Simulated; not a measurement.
Cm, 96 electrons, occupied as [Rn] 5f7 6d1 7s2. All-electron calculation, Dirac Kohn-Sham, BLYP, spin-unpolarised, spherical densities, finite nucleus; open shells are shared between the two j in proportion to 2j + 1; Fermi nuclear charge, rms radius 5.8153 fm. Program: a radial shooting solver on a logarithmic mesh with Libxc functionals.

Radial electron density D(r) = 4 pi r^2 rho(r):

```
   r/bohr * D(r) (the largest magnitude, 182, reaches the edge; | marks zero)
0.0005249 |   *
0.0007229 |     *
0.0009955 |        *
 0.001371 |            *
 0.001888 |                 *
   0.0026 |                        *
 0.003581 |                                *
 0.004931 |                                        *
 0.006791 |                                            *
 0.009352 |                                             *
  0.01288 |                                         *
  0.01774 |                                       *
  0.02442 |                                             *
  0.03363 |                                                      *
  0.04632 |                                                      *
  0.06379 |                                              *
  0.08784 |                                                  *
    0.121 |                                                      *
   0.1666 |                                      *
   0.2294 |                                     *
   0.3159 |                                     *
   0.4351 |                  *
   0.5992 |             *
   0.8251 |         *
    1.136 |     *
    1.565 |  *
    2.155 |*
    2.968 *
    4.087 *
    5.628 *
    7.751 *
    10.67 *
```

D(r) has 4 maxima, at r = 0.00810, 0.0395, 0.111, 0.271 bohr, and minima at 0.0170, 0.0697, 0.195 bohr, inside which lie 2.10, 10.85, 30.23 electrons.

Run time: the calculation behind this took 0.29 s on one thread (processor not recorded).
